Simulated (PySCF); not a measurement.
Labels have come off several samples. The candidates:

A. SMILES [C@@H]12C=C(C)[C@@H](CC1)C2
B. SMILES C=C/C=C\C(=C)CC
C. SMILES C#C[SiH2]OC(=C)C(F)F

Spectrum 1. 13C{1H} NMR (computed): δ 158.5 (C), 116.1 (CH), 105.2 (CH), 101.8 (CH2), 89.3 (C).

Spectrum 2. 13C{1H} NMR (computed): δ 155.1 (C), 136.9 (CH), 52.3 (CH2), 49.6 (CH), 45.7 (CH), 29.9 (CH2), 26.8 (CH2), 18.1 (CH3).

Spectrum 3. 13C{1H} NMR (computed): δ 158.5 (C), 141.4 (CH), 137.2 (CH), 135.7 (CH), 128.5 (CH2), 127.7 (CH2), 33.1 (CH2), 17.9 (CH3).

Computed data (PySCF 2.14): NMR shieldings at PBE0/pcSseg-1/GIAO, structure optimised with GFN2-xTB. A single conformation, in vacuum, one averaged value for each set of equivalent atoms, non-relativistic.

Scale: 13C (σ = 186.93 ppm) against TMS (reference shieldings calculated alike). Splittings of carbon signals by F and P are missing where no couplings were computed. Shifts are as computed. Against solution values, carbons near 30 ppm lie about +3 ppm off and those near 130 ppm about +5 ppm. Of 1211 compounds with measured shifts, 218 miss one by over three times the rms of a fit or turn the order of signals round; such compounds aren't used in these exercises.

Task: Which spectrum belongs to which compound?

Result: 1–C, 2–A, 3–B.

- Spectrum 1 (C): 5 13C signals; δC 158.5 is an alkene carbon bearing oxygen; δC 116.1 is an allylic sp3 CH bonded to 2 F.
- Spectrum 2 (A): 8 13C signals; δC 155.1 is a fully substituted alkene carbon; δC 136.9 is an alkene CH.
- Spectrum 3 (B): 8 13C signals; δC 158.5 is a fully substituted alkene carbon; δC 141.4 is an alkene CH.

Time and hardware: 3 timed runs behind this (PBE0/pcSseg-1 NMR shielding; inputs of 15 to 20 atoms) took 24 to 94 s of wall time each, on one thread (processor not recorded).
